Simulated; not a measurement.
Isoelectronic series with 6 electrons, each ion in its NIST ground configuration. All-electron calculation, scalar-relativistic Kohn-Sham, LDA (Slater exchange, Perdew-Wang correlation), spin-unpolarised, spherical densities, point nucleus. Program: a radial shooting solver on a logarithmic mesh with Libxc functionals. Total energies (hartree) and orbital eigenvalues (Ry) (* marks an orbital that is empty in some or all of the ions):

| ion | configuration | E (hartree) | 3s* | 2p | 2s | 1s |
|---|---|---|---|---|---|---|
| Ti16+ | [He] 2s2 2p2 | -659.18583 | -33.79356 | -79.42987 | -84.21728 | -413.4672 |
| Zn24+ | [He] 2s2 2p2 | -1266.58188 | -72.59312 | -167.6164 | -175.4669 | -807.9908 |
| Sr32+ | [He] 2s2 2p2 | -2079.66013 | -126.5110 | -288.8485 | -301.3884 | -1339.694 |
| Pd40+ | [He] 2s2 2p2 | -3107.64634 | -196.2000 | -443.8519 | -463.8960 | -2014.880 |
| Xe48+ | [He] 2s2 2p2 | -4362.97059 | -282.5509 | -633.5553 | -665.6129 | -2842.104 |
| Sm56+ | [He] 2s2 2p2 | -5862.1152 | -386.7530 | -859.0984 | -910.0703 | -3832.792 |
| Yb64+ | [He] 2s2 2p2 | -7626.9121 | -510.3878 | -1121.845 | -1202.015 | -5002.183 |
| Pt72+ | [He] 2s2 2p2 | -9686.5832 | -655.5739 | -1423.400 | -1547.896 | -6370.815 |
| Rn80+ | [He] 2s2 2p2 | -12081.0877 | -825.2045 | -1765.632 | -1956.670 | -7966.971 |
| Pu88+ | [He] 2s2 2p2 | -14866.9491 | -1023.356 | -2150.692 | -2441.205 | -9830.925 |
| No96+ | [He] 2s2 2p2 | -18128.2392 | -1256.047 | -2581.047 | -3020.953 | -12022.95 |
| Ds104+ | [He] 2s2 2p2 | -21999.7409 | -1532.823 | -3059.485 | -3727.599 | -14640.15 |

Timing: 12 timed runs behind this took 0.06 to 0.08 s of wall time each (median 0.07 s), on one thread (processor not recorded).
